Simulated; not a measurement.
Reactions of F₂Ge₂H₄ (`[F][GeH]([F])[GeH3]`).

Computed with an electronic-structure code on PBE0-D4/def2-TZVP structures; ΔE is electronic, products minus reactants. CCSD(T)/CBS adds triple-zeta CCSD(T) − MP2 to the extrapolated MP2 energy (def2 sets, frozen cores). This one scheme is used for every species. def2 core potentials past Kr. For Ga, Ge, Sn outer-core shells are correlated without core-valence functions, which leaves a few kJ/mol of doubt a bond. Scalar relativity is left out up to krypton. One conformer a species, not always the lowest. Close contacts that the SMILES don't draw, and that count in the energies: B···Cl 2.26 Å in `ClC1BCC1`.

```
                                                                                           reaction  MP2/CBS(def2) (kcal/mol)  CCSD(T)/CBS(def2) (kcal/mol)
                                        `[F][GeH]([F])[GeH3]` + `CCO` → `CC[O][GeH]([F])[F]` + GeH₄                      -5.0                          -4.4
`[F][GeH]([F])[GeH3]` + `C[O][Sn]([OH])([F])[F]` → `C[O][Sn]([F])([F])[GeH3]` + `[OH][GeH]([F])[F]`                     -18.6                         -17.3
                    `[F][GeH]([F])[GeH3]` + `Cl[SiH]1BCO1` → `[F][GeH]([Cl])[GeH3]` + `F[SiH]1BCO1`                     -12.4                         -12.5
                             `[F][GeH]([F])[GeH3]` + `BC(=C)O` → `BC(=C)[O][GeH3]` + `[F][GeH2][F]`                       1.8                           2.8
                             `[F][GeH]([F])[GeH3]` + `CC(O)=S` → `CC(=S)[O][GeH3]` + `[F][GeH2][F]`                       6.8                           7.7
                                 `[F][GeH]([F])[GeH3]` + `C=CS` → `C=[C](S)[GeH3]` + `[F][GeH2][F]`                       6.8                           8.4
                            `[F][GeH]([F])[GeH3]` + `ClC1BCC1` → `[F][GeH]([Cl])[GeH3]` + `FC1BCC1`                       3.9                           2.7
                                     `[F][GeH]([F])[GeH3]` + `OBF` → `FB[O][GeH3]` + `[F][GeH2][F]`                       0.7                           1.4
            `[F][GeH]([F])[GeH3]` + `[CH2]1[CH2][GaH]1` → `[GeH3][CH]1[CH2][GaH]1` + `[F][GeH2][F]`                      -2.3                          -4.4
      `[F][GeH]([F])[GeH3]` + `CC[O][Al]([Cl])[Cl]` → `CC[O][GeH]([F])[F]` + `[Cl][Al]([Cl])[GeH3]`                      20.1                          19.3
```

Largest T1 diagnostic: 0.017, for `CC(O)=S`.

Wall-clock times of runs on species here (5 to 12 atoms): PBE0-D4/def2-TZVP relaxation (25 runs), 2.5 s to 2.3 min each on 2 to 4 threads, plus one NVIDIA H100 GPU for 4 of the runs; PBE0-D4/def2-TZVP vibrational analysis (20 runs), 17 s to 6.5 min each on 2 to 4 threads, plus one NVIDIA H100 GPU for 4 of the runs. They ran on various AMD EPYC, Arm Neoverse and Intel Xeon processors (where recorded). Some hosts and some GPUs were shared with other jobs. The program was a development build.
